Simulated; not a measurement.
The numbers below are computed, except where a source is named.
Spin polarisation of the 6d4 shell in Sg. Start: [Rn] 5f14 6d(up 2, down 2) 7s2; electrons of 6d are moved from spin down to spin up, other shells keep equal spins. Level of theory: scalar-relativistic Kohn-Sham, r2SCAN, spin-polarised, spherical densities, finite nucleus; meta-GGA in the generalised Kohn-Sham scheme; Fermi nuclear charge, rms radius of each element as measured or else 0.836 A^(1/3) + 0.57 fm (a radial shooting solver on a logarithmic mesh with Libxc functionals).

moment (Bohr magnetons)  E - E(0) (eV)  e(6d up) (eV)  e(6d down) (eV)  7s down minus up (eV)  5f down minus up (eV)
0                                0.000         -3.686           -3.686                  0.000                  0.000
1                               -0.178         -4.017           -3.305                  0.560                  0.103
2                               -0.711         -4.293           -2.873                  1.100                  0.206
3                               -1.600         -4.509           -2.366                  1.616                  0.309
4                               -2.858         -4.674           -1.815                  2.192                  0.411

At moment 4 the spin-polarisation energy is -2.858 eV and the 6d exchange splitting 2.858 eV, that is 0.715 eV per Bohr magneton; E = -I m^2/4 would give I = 0.714 eV.

Timing: 5 timed runs behind this took 0.35 to 0.37 s of wall time each (median 0.35 s), on one thread (processor not recorded).
